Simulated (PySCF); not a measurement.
# Two-component Hartree-Fock for Po⁴⁸⁺ (polonium, charge +48)

Start: [Kr]. Calculated with PySCF 2.14 in an even-tempered Gaussian basis (16 s from 6.8 bohr⁻², ratio 2.8; 14 p from 8.9 bohr⁻², ratio 2.8; 8 d from 16 bohr⁻², ratio 2.8; 4 f from 42 bohr⁻², ratio 3): generalised Hartree-Fock with the X2C-1e Hamiltonian and a Gaussian nucleus; one run each with spin-orbit coupling (SO) switched off, then screened by Boettger's factors.

```json
{"spinor shell": "1s1/2", "electrons": "2", "ε, spin-free (eV)": "-96129.2", "ε, screened SO (eV)": "-96084.1", "weight of nominal j (screened SO)": "1.000", "rms radius, screened SO (bohr)": "0.0175"}
{"spinor shell": "2s1/2", "electrons": "2", "ε, spin-free (eV)": "-19542.0", "ε, screened SO (eV)": "-19527.4", "weight of nominal j (screened SO)": "1.000", "rms radius, screened SO (bohr)": "0.0706"}
{"spinor shell": "2p1/2", "electrons": "2", "ε, spin-free (eV)": "-17059.6", "ε, screened SO (eV)": "-18846.4", "weight of nominal j (screened SO)": "1.000", "rms radius, screened SO (bohr)": "0.0595"}
{"spinor shell": "2p3/2", "electrons": "4", "ε, spin-free (eV)": "-17059.6", "ε, screened SO (eV)": "-16381.6", "weight of nominal j (screened SO)": "1.000", "rms radius, screened SO (bohr)": "0.0680"}
{"spinor shell": "3s1/2", "electrons": "2", "ε, spin-free (eV)": "-6595.0", "ε, screened SO (eV)": "-6589.9", "weight of nominal j (screened SO)": "1.000", "rms radius, screened SO (bohr)": "0.178"}
{"spinor shell": "3p1/2", "electrons": "2", "ε, spin-free (eV)": "-5871.0", "ε, screened SO (eV)": "-6289.9", "weight of nominal j (screened SO)": "1.000", "rms radius, screened SO (bohr)": "0.169"}
{"spinor shell": "3p3/2", "electrons": "4", "ε, spin-free (eV)": "-5871.0", "ε, screened SO (eV)": "-5707.4", "weight of nominal j (screened SO)": "1.000", "rms radius, screened SO (bohr)": "0.186"}
{"spinor shell": "3d3/2", "electrons": "4", "ε, spin-free (eV)": "-5162.6", "ε, screened SO (eV)": "-5234.0", "weight of nominal j (screened SO)": "1.000", "rms radius, screened SO (bohr)": "0.161"}
{"spinor shell": "4s1/2", "electrons": "2", "ε, spin-free (eV)": "-3053.1", "ε, screened SO (eV)": "-3051.3", "weight of nominal j (screened SO)": "1.000", "rms radius, screened SO (bohr)": "0.374"}
{"spinor shell": "4p1/2", "electrons": "2", "ε, spin-free (eV)": "-2785.8", "ε, screened SO (eV)": "-2920.0", "weight of nominal j (screened SO)": "1.000", "rms radius, screened SO (bohr)": "0.366"}
{"spinor shell": "4p3/2", "electrons": "4", "ε, spin-free (eV)": "-2785.8", "ε, screened SO (eV)": "-2733.0", "weight of nominal j (screened SO)": "1.000", "rms radius, screened SO (bohr)": "0.390"}
```

(1) Where does 3d5/2 lie, and what is the 3d spin-orbit splitting (screened SO)?

```
   quantity     spin-free   screened SO
E (hartree)  -20540.69558  -20585.77327
        M_J             0             0
       ⟨J²⟩         0.000         0.000
       ⟨L²⟩         0.000         0.141
       ⟨S²⟩         0.000         0.141
```

Breit and QED terms are absent; they matter most for the inner s and p1/2 levels.

Densities and radii are taken from the X2C orbitals without a picture-change correction, which distorts them close to the nucleus.

Without spin-orbit coupling the j labels of p, d and f shells carry no meaning; the spin-free column gives the mean over the occupied spinors of each nl shell.

Results:

(1) At -5111.1 eV, 122.91 eV above 3d3/2.
